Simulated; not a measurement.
Gas-phase electronic energies from the program, PBE0-D4/def2-TZVP geometries. CBS: MP2 limit from def2 TZ/QZ plus the TZ coupled-cluster correction, frozen cores. Functionals use def2-TZVPP. B3LYP here is the variant with VWN-RPA as its local correlation; programs differ in this. One conformer a species, not always the lowest.

Consider the redistribution: `B[SiH](O)OC` + `[SiH3]OCS` → `BCO[SiH3]` + `CO[SiH](O)S`.

`B[SiH](O)OC`:

Cartesian coordinates in Å:
```
B -0.813 0.492 2.099
Si -0.657 0.326 0.101
O -0.612 1.805 -0.634
O 0.721 -0.550 -0.081
C 1.119 -1.186 -1.274
H -0.051 1.194 2.701
H -1.639 -0.083 2.745
H -1.759 -0.362 -0.624
H -0.010 2.452 -0.262
H 0.263 -1.616 -1.807
H 1.813 -1.991 -1.025
H 1.625 -0.481 -1.940
```

`[SiH3]OCS`:

Cartesian coordinates in Å:
```
Si -0.487 -0.987 1.237
O 0.045 -0.560 -0.264
C 0.491 0.732 -0.567
S 1.012 0.885 -2.281
H -0.889 -2.407 1.145
H -1.643 -0.140 1.641
H 0.593 -0.810 2.247
H 1.381 0.994 0.017
H -0.287 1.474 -0.360
H -0.217 0.819 -2.816
```

`BCO[SiH3]`:

Cartesian coordinates in Å:
```
B 0.346 2.124 0.075
C -0.249 0.700 0.191
O 0.574 -0.343 -0.296
Si 0.096 -1.915 -0.253
H -0.322 3.033 0.476
H 1.425 2.326 -0.393
H -0.512 0.537 1.253
H -1.228 0.707 -0.323
H 1.197 -2.710 -0.842
H -1.159 -2.107 -1.036
H -0.168 -2.350 1.148
```

`CO[SiH](O)S`:

Z-matrix (Å, degrees):
```
C
O 1 1.411
H 1 1.091 2 108.1
H 1 1.095 2 111.4 3 119.2
H 1 1.095 2 111.1 3 -119.4
Si 2 1.636 1 124.1 3 178.7
S 6 2.124 2 113.6 1 -59.7
O 6 1.632 2 105.5 1 179.8
H 6 1.482 2 110.4 1 57.2
H 7 1.345 6 93.6 2 -64.3
H 8 0.960 6 115.7 2 -22.2
```

Q: Is it downhill or uphill in electronic energy at CCSD(T)/CBS, and by how much? (Best estimate.)

A: Computed: Downhill: ΔE = -143.7 kJ/mol.

Q: What do these levels give: PBE0-D4, B3LYP-D4, ωB97X-V, B2PLYP, PBE, r2SCAN, HF/def2-TZVPP, SCS-MP2/def2-TZVPP, CCSD(T)/def2-TZVPP, MP2/def2-QZVPP, SCS-MP2/def2-QZVPP, HF/CBS(def2)? (An estimate is asked.)

A: the program gave: PBE0-D4 -143.7, B3LYP-D4 -142.9, ωB97X-V -141.9, B2PLYP -143.7, PBE -137.0, r2SCAN -149.0, HF/def2-TZVPP -145.7, SCS-MP2/def2-TZVPP -143.1, CCSD(T)/def2-TZVPP -141.1, MP2/def2-QZVPP -150.5, SCS-MP2/def2-QZVPP -144.7, HF/CBS(def2) -145.6 kJ/mol.

Largest T1 diagnostic among the species: 0.012.

From PBE to PBE0 (25 % exact exchange), in def2-TZVPP and without D4, ΔE moves by −5.6 kJ/mol.

Wall-clock times of runs on species here (10 to 12 atoms): PBE0-D4/def2-TZVPP single point (4 runs), 1.6 to 3.6 s each on 2 to 4 threads; B3LYP-D4/def2-TZVPP single point (4 runs), 3.2 to 6 s each on 2 to 4 threads; wB97X-V/def2-TZVPP single point (4 runs), 4.2 to 9 s each on 2 to 4 threads; PBE0-D4/def2-TZVP relaxation (4 runs), 16 s to 2.1 min each on 2 to 4 threads; PBE0-D4/def2-TZVP vibrational analysis (2 runs), 97 s to 2.1 min each on 2 threads; CCSD(T)/def2-TZVPP single point (4 runs), 51 s to 3.7 min each on 2 to 4 threads. They ran on various Arm Neoverse and Intel Xeon processors. The hosts were shared, so the times are rough. The program was a development build.
